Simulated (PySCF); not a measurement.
Isomers of C5H6F4Si, one GFN2-xTB conformer each. Single-point energies are computed at PBE0/pcSseg-1 (PySCF, gas phase, no added dispersion term), electronic only.

```
                            SMILES  GFN2-xTB relative energy (kcal/mol)
FC(F)=C(F)[C@@H]1C[C@@H](F)[SiH2]1                                 25.4
 FC(F)=C(F)[C@@H]1C[C@H](F)[SiH2]1                                 25.7
          C=CC[Si@@H](F)C(F)=C(F)F                                  0.0
  FC[C@@H]1[SiH2][C@@H]1C(F)=C(F)F                                 39.4
       F[C@@H]1C=CC[Si@H]1C(F)(F)F                                 16.2
   FC[C@@H]1[SiH2][C@H]1C(F)=C(F)F                                 39.6
     C=C[Si@@H]1C[C@@]1(F)C(F)(F)F                                 46.0
```

Conformers: `[F:1][C:2]([F:3])=[C:4]([F:5])[C@@H:6]1[CH2:7][C@@H:8]([F:9])[SiH2:10]1` with C2–C4–C6–C7 -130°; `[F:1][C:2]([F:3])=[C:4]([F:5])[C@@H:6]1[CH2:7][C@H:8]([F:9])[SiH2:10]1` with C2–C4–C6–C7 -128°, C4–C6–C7–C8 -138°, C6–C7–C8–F9 138°, C7–C8–Si10–C6 -14°, C4–C6–Si10–C8 133°; `[CH2:1]=[CH:2][CH2:3][Si@@H:4]([F:5])[C:6]([F:7])=[C:8]([F:9])[F:10]` with C1–C2–C3–Si4 -106°, C2–C3–Si4–F5 -58°, C3–Si4–C6–F7 -134°; `[F:1][CH2:2][C@@H:3]1[SiH2:4][C@@H:5]1[C:6]([F:7])=[C:8]([F:9])[F:10]` with F1–C2–C3–Si4 -97°, Si4–C5–C6–F7 -28°; `[F:1][CH2:2][C@@H:3]1[SiH2:4][C@H:5]1[C:6]([F:7])=[C:8]([F:9])[F:10]` with F1–C2–C3–Si4 -70°, Si4–C5–C6–F7 -137°; `[CH2:1]=[CH:2][Si@@H:3]1[CH2:4][C@@:5]1([F:6])[C:7]([F:8])([F:9])[F:10]` with C1–C2–Si3–C4 -148°.

**Question.** What does PBE0/pcSseg-1 give for the same structures?

**Answer.** 
| SMILES | PBE0/pcSseg-1 E (Eh) | PBE0/pcSseg-1 (kcal/mol) | GFN2-xTB (kcal/mol) | point group |
| --- | --- | --- | --- | --- |
| C=CC[Si@@H](F)C(F)=C(F)F | -882.21059 | 0.0 | 0.0 | C1 |
| F[C@@H]1C=CC[Si@H]1C(F)(F)F | -882.20032 | 6.4 | 16.2 | C1 |
| C=C[Si@@H]1C[C@@]1(F)C(F)(F)F | -882.15907 | 32.3 | 46.0 | C1 |
| FC(F)=C(F)[C@@H]1C[C@H](F)[SiH2]1 | -882.14017 | 44.2 | 25.7 | C1 |
| FC(F)=C(F)[C@@H]1C[C@@H](F)[SiH2]1 | -882.13830 | 45.4 | 25.4 | C1 |
| FC[C@@H]1[SiH2][C@@H]1C(F)=C(F)F | -882.12211 | 55.5 | 39.4 | C1 |
| FC[C@@H]1[SiH2][C@H]1C(F)=C(F)F | -882.11992 | 56.9 | 39.6 | C1 |

Both levels put the same isomer lowest; measured from each level's own lowest isomer, the values differ by up to 20.0 kcal/mol (FC(F)=C(F)[C@@H]1C[C@@H](F)[SiH2]1: 25.4 against 45.4). As drawn, the lowest has an Si–F bond, which the highest lacks; the highest has a three-membered ring, which the lowest lacks. Neighbours under 2.5 kcal/mol apart (FC(F)=C(F)[C@@H]1C[C@H](F)[SiH2]1 and FC(F)=C(F)[C@@H]1C[C@@H](F)[SiH2]1; FC[C@@H]1[SiH2][C@@H]1C(F)=C(F)F and FC[C@@H]1[SiH2][C@H]1C(F)=C(F)F) can change places with a better method, another conformer or zero-point energy. FC(F)=C(F)[C@@H]1C[C@H](F)[SiH2]1 and FC(F)=C(F)[C@@H]1C[C@@H](F)[SiH2]1 are stereoisomers, 1.2 kcal/mol apart in the conformers taken. FC[C@@H]1[SiH2][C@@H]1C(F)=C(F)F and FC[C@@H]1[SiH2][C@H]1C(F)=C(F)F are stereoisomers, 1.4 kcal/mol apart in the conformers taken.

**Question.** Which frontier levels, dipoles and rotational constants go with these structures?

**Answer.** 
```tsv
SMILES	HOMO (eV, PBE0/pcSseg-1)	LUMO (eV)	dipole (D)	A, B, C (MHz)
C=CC[Si@@H](F)C(F)=C(F)F	-7.60	-0.59	2.39	1276, 912.0, 671.7
F[C@@H]1C=CC[Si@H]1C(F)(F)F	-7.98	-0.37	2.53	1797, 793.1, 671.2
C=C[Si@@H]1C[C@@]1(F)C(F)(F)F	-7.37	-1.16	3.96	2259, 660.9, 633.0
FC(F)=C(F)[C@@H]1C[C@H](F)[SiH2]1	-7.02	-0.37	2.31	2416, 551.1, 530.2
FC(F)=C(F)[C@@H]1C[C@@H](F)[SiH2]1	-7.01	-0.37	0.84	2428, 551.1, 530.9
FC[C@@H]1[SiH2][C@@H]1C(F)=C(F)F	-6.73	-0.50	1.98	1737, 613.0, 559.7
FC[C@@H]1[SiH2][C@H]1C(F)=C(F)F	-6.63	-0.56	1.44	1861, 588.9, 561.4
```

Timing: 7 timed runs behind this (PBE0/pcSseg-1 NMR shielding; inputs of 16 atoms) took 69 to 85 s of wall time each (median 72 s), on one thread of Arm Neoverse N1. The hosts were shared, so the times are rough.
